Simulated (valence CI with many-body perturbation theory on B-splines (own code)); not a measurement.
**Og XXXVII: magnetic and hyperfine properties of the levels**

Calculated by relativistic CI+MBPT: four valence electrons over a frozen Dirac-Fock core [Xe] 4f14 5d10, a basis of 7 s, 7 p, 7 d, 7 f, 4 g, 2 h functions for each j, with the one-electron correlation potential Σ1, the two-electron term Σ2, the three-electron term Σ3, Breit, model QED; selected CI, second order for the rest, scaled by the run's own slope (own B-spline code, finite nucleus).

No measured spectrum was set against this ion. As an estimate, large intervals hold to a few tenths of a per cent, small ones and those within an open d or f shell to about a per cent. The start configuration was taken from a lighter ion of the sequence.

A/g_I is the dipole constant over the nuclear g factor μ/I (μ in nuclear magnetons, uniformly magnetised nucleus), B/Q the quadrupole constant per barn. Both hold the static response of the core; the bare values leave it out. Large factors of s and p1/2 electrons are usually good to 5 to 10 %; those of open d and f shells near neutrality can be off by tens of per cent, and small factors of p3/2, d and f electrons come from cancelling terms and can be off by a factor of two or in sign, in half-filled shells by more. B is blank for J = 1/2, where it vanishes, and for nearly pure S terms. Energies count from the lowest level. Levels with J = 0 are left out.

Levels are named by their leading jj configuration (3d3/2^4 stands for four electrons in 3d with j = 3/2), which in mixed levels can hold well under half, so a name can repeat and another be missing. Letters in brackets count levels of one name in rising energy.

| Level | E (cm⁻¹) | g | A/g_I (MHz) | A/g_I bare | B/Q (MHz/b) | B/Q bare |
| --- | --- | --- | --- | --- | --- | --- |
| (5f5/2^4) J=4 | 0.0 | 0.783 | 9180 | 8210 | -8010 | -6060 |
| (5f5/2^4) J=2 | 22452 | 0.853 | 8000 | 8360 | 6730 | 5210 |
| (5f5/2^3 5f7/2) J=5 [a] | 85434 | 0.947 | 5960 | 6420 | -5540 | -4280 |
| (5f5/2^3 5f7/2) J=4 [a] | 98732 | 0.952 | 5790 | 6830 | -7650 | -5550 |
| (5f5/2^3 5f7/2) J=1 [a] | 103160 | 0.266 | 19500 | 15400 | 1600 | 1130 |
| (5f5/2^3 5f7/2) J=6 [a] | 108090 | 0.968 | 5510 | 6440 | 12.7 | -213 |
| (5f5/2^3 5f7/2) J=3 [a] | 110970 | 0.947 | 5990 | 7040 | -7410 | -5360 |
| (5f5/2^3 5f7/2) J=2 [a] | 111840 | 0.783 | 9270 | 8710 | -3480 | -2360 |
| (5f5/2^3 5f7/2) J=7 | 112200 | 0.983 | 5170 | 6360 | 5930 | 3940 |
| (5f5/2^3 5f7/2) J=3 [b] | 114550 | 1.076 | 3590 | 5160 | 8480 | 6240 |
| (5f5/2^3 5f7/2) J=8 | 115110 | 0.994 | 4980 | 6320 | 12100 | 8180 |
| (5f5/2^3 5f7/2) J=2 [b] | 122080 | 1.300 | -983 | 3010 | -2960 | -2700 |
| (5f5/2^3 5f7/2) J=5 [b] | 131430 | 1.049 | 3870 | 5530 | 2070 | 766 |
| (5f5/2^3 5f7/2) J=4 [b] | 143890 | 1.111 | 2670 | 4820 | 11400 | 7940 |
| (5f5/2^3 5f7/2) J=1 [b] | 153270 | 1.496 | -4570 | -676 | 2970 | 2060 |
| (5f5/2^3 5f7/2) J=4 [c] | 165130 | 1.084 | 3210 | 5220 | 2810 | 1750 |
| (5f5/2^3 5f7/2) J=6 [b] | 168350 | 1.048 | 3920 | 5720 | 12200 | 8260 |
| (5f5/2^3 6s) J=4 | 175530 | 0.687 | -334000 | -318000 | 1100 | 920 |
| (5f5/2^3 5f7/2) J=5 [c] | 177990 | 1.105 | 2780 | 5280 | 18400 | 13200 |
| (5f5/2^3 5f7/2) J=3 [c] | 178010 | 1.141 | 2040 | 4340 | 1850 | 1030 |
| (5f5/2^3 5f7/2) J=2 [c] | 178300 | 1.254 | -22.7 | 2780 | 8320 | 6020 |
| (5f5/2^2 5f7/2^2) J=6 [a] | 184900 | 1.017 | 4640 | 5510 | -2860 | -2190 |
| (5f5/2^3 6s) J=5 | 189840 | 0.953 | 333000 | 319000 | 776 | 673 |
| (5f5/2^2 5f7/2^2) J=7 [a] | 197590 | 1.049 | 3940 | 5410 | 1350 | 641 |
| (5f5/2^2 5f7/2^2) J=8 [a] | 203690 | 1.062 | 3670 | 5410 | 6250 | 3890 |
| (5f5/2^2 5f7/2^2) J=4 [a] | 204160 | 1.002 | 4830 | 6200 | -7560 | -5280 |
| (5f5/2^2 5f7/2^2) J=5 [a] | 205840 | 1.079 | 3440 | 4850 | -2340 | -2070 |
| (5f5/2^2 5f7/2^2) J=2 [a] | 207560 | 0.975 | 5470 | 6340 | 2060 | 1260 |
| (5f5/2^2 5f7/2^2) J=3 [a] | 209550 | 0.961 | 5760 | 6440 | -5700 | -4140 |
| (5f5/2^3 6s) J=1 | 209660 | 0.445 | -841000 | -804000 | -151 | -139 |
| (5f5/2^2 5f7/2^2) J=1 [a] | 214260 | 1.012 | 4430 | 5980 | -978 | -817 |
| (5f5/2^3 6s) J=2 [a] | 215530 | 1.155 | 820000 | 785000 | 1040 | 738 |
| (5f5/2^2 5f7/2^2) J=2 [b] | 215540 | 1.309 | -1030 | 1970 | 650 | 445 |
| (5f5/2^2 5f7/2^2) J=9 | 219450 | 1.034 | 4240 | 5640 | 17100 | 12100 |
| (5f5/2^2 5f7/2^2) J=4 [b] | 220320 | 1.206 | 981 | 3290 | 3440 | 2010 |
| (5f5/2^2 5f7/2^2) J=8 [b] | 221690 | 1.013 | 4650 | 5840 | 8870 | 6590 |
| (5f5/2^2 5f7/2^2) J=2 [c] | 225130 | 0.745 | 9790 | 9560 | 68.1 | 455 |
| (5f5/2^2 5f7/2^2) J=5 [b] | 225220 | 1.037 | 4150 | 5890 | -2520 | -1840 |

The run behind this took 4.1 min (wall time) on one thread of Intel Xeon at 2.3 GHz. The host was shared with other jobs, which can slow a run.
